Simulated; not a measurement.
Spin polarisation of the 6d1 shell in Ac. Start: [Rn] 6d(up 0.5, down 0.5) 7s2; electrons of 6d are moved from spin down to spin up, other shells keep equal spins. Calculated with a radial shooting solver on a logarithmic mesh with Libxc functionals: scalar-relativistic Kohn-Sham, PBE, spin-polarised, spherical densities, finite nucleus; Fermi nuclear charge, rms radius of each element as measured or else 0.836 A^(1/3) + 0.57 fm.

| moment (Bohr magnetons) | E - E(0) (eV) | e(6d up) (eV) | e(6d down) (eV) | 7s down minus up (eV) | 6p down minus up (eV) | 6s down minus up (eV) |
|---|---|---|---|---|---|---|
| 0 | 0.000 | -2.257 | -2.257 | 0.000 | 0.000 | 0.000 |
| 0.25 | -0.007 | -2.310 | -2.201 | 0.097 | 0.074 | 0.037 |
| 0.5 | -0.027 | -2.359 | -2.141 | 0.194 | 0.148 | 0.074 |
| 0.75 | -0.061 | -2.404 | -2.077 | 0.291 | 0.223 | 0.111 |
| 1 | -0.109 | -2.446 | -2.010 | 0.388 | 0.297 | 0.148 |

At moment 1 the spin-polarisation energy is -0.109 eV and the 6d exchange splitting 0.436 eV, that is 0.436 eV per Bohr magneton; E = -I m^2/4 would give I = 0.436 eV.

Time and hardware: 5 timed runs behind this took 0.35 to 0.37 s of wall time each (median 0.36 s), on one thread (processor not recorded).
